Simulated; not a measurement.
Question: The mean radii <r> (bohr) of the occupied orbitals of an atom or ion are listed with their occupations. All-electron calculation, Dirac Kohn-Sham, PBEsol, spin-unpolarised, spherical densities, finite nucleus; Fermi nuclear charge, rms radius of each element as measured or else 0.836 A^(1/3) + 0.57 fm. Program: a radial shooting solver on a logarithmic mesh with Libxc functionals.

orbital     occ.      <r>
1s1/2          2  0.01221
2s1/2          2  0.05033
2p1/2          2  0.04025
2p3/2          4  0.05149
3s1/2          2   0.1315
3p1/2          2   0.1229
3p3/2          4   0.1430
3d3/2          4   0.1227
3d5/2          6   0.1285
4s1/2          2   0.2840
4p1/2          2   0.2809
4p3/2          4   0.3194
4d3/2          4   0.3133
4d5/2          6   0.3244
4f5/2          6   0.3076
4f7/2          8   0.3129
5s1/2          2   0.5782
5p1/2          2   0.5957
5p3/2          4   0.6762
5d3/2          4   0.7394
5d5/2          6   0.7667
6s1/2          2    1.253
6p1/2          2    1.379
6p3/2          4    1.612
5f5/2    3.85714    1.049
5f7/2    5.14286    1.076
6d3/2        0.4    2.191
6d5/2        0.6    2.287

Name the element and its charge. Open shells, if any, are shared by 2j + 1.

Answer: Z = 99, einsteinium, charge +3: Es3+ in [Rn] 5f9 6d1. The 1s radius gives Z: for a bare nucleus <r> = (2 gamma + 1)/(2Z) with gamma = sqrt(1 - (Z/c)^2), 0.01203 bohr for Z = 99, and screening makes it slightly larger (0.01221 here). The occupations add up to 96, and the charge is Z minus that.

Cost: the run behind this needed 0.2 s of wall time on one thread (processor not recorded).
